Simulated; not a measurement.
The bohrium ion Bh10+, configuration [Hg] 5f(5/2: 6, 7/2: 7) 6p(1/2: 2, 3/2: 2) (not the ground configuration).

All-electron calculation, Dirac Kohn-Sham, BLYP, spin-unpolarised, spherical densities, finite nucleus; Fermi nuclear charge, rms radius 5.97 fm (estimated from 0.836 A^(1/3) + 0.57 fm). Program: a radial shooting solver on a logarithmic mesh with Libxc functionals.

Energy parts (hartree):
part                        energy
total                  -41767.9774
kinetic                 56841.9031
electron-nucleus      -112553.1419
Hartree                 14580.0144
exchange-correlation     -636.7530

Orbitals (lengths in bohr, moments of r in powers of bohr; <r^-3> diverges for s and p1/2):
orbital,occ.,eigenvalue (hartree),<r^-3>
1s1/2,2,-6225.850,-
2s1/2,2,-1241.784,-
2p1/2,2,-1207.288,-
2p3/2,4,-898.8742,62100
3s1/2,2,-332.2554,-
3p1/2,2,-315.6570,-
3p3/2,4,-241.8758,16510
3d3/2,4,-215.8257,2981
3d5/2,6,-202.5063,2064
4s1/2,2,-96.20107,-
4p1/2,2,-88.22264,-
4p3/2,4,-67.59268,4728
4d3/2,4,-55.10602,827.9
4d5/2,6,-51.61703,553.8
4f5/2,6,-35.18306,148.2
4f7/2,8,-34.17695,135.4
5s1/2,2,-27.75856,-
5p1/2,2,-24.29473,-
5p3/2,4,-18.59613,1299
5d3/2,4,-13.52874,202.1
5d5/2,6,-12.69668,132.4
5f5/2,6,-6.82736,24.80
5f7/2,7,-6.66486,22.29
6s1/2,2,-8.83764,-
6p1/2,2,-7.62018,-
6p3/2,2,-6.37903,281.4

The highest occupied level is 6p3/2 at -173.58 eV. The density falls to 0.001 e/bohr^3 at r = 2.46 bohr. Summed over all electrons, <r^2> = 28.43 bohr^2, which gives a Langevin (diamagnetic) susceptibility term of -22.5 x 10^-6 cm^3/mol. The electron density at the nucleus is 2.245e+07 e/bohr^3.

Cost: the run behind this took 0.14 s of wall time on one thread (processor not recorded).
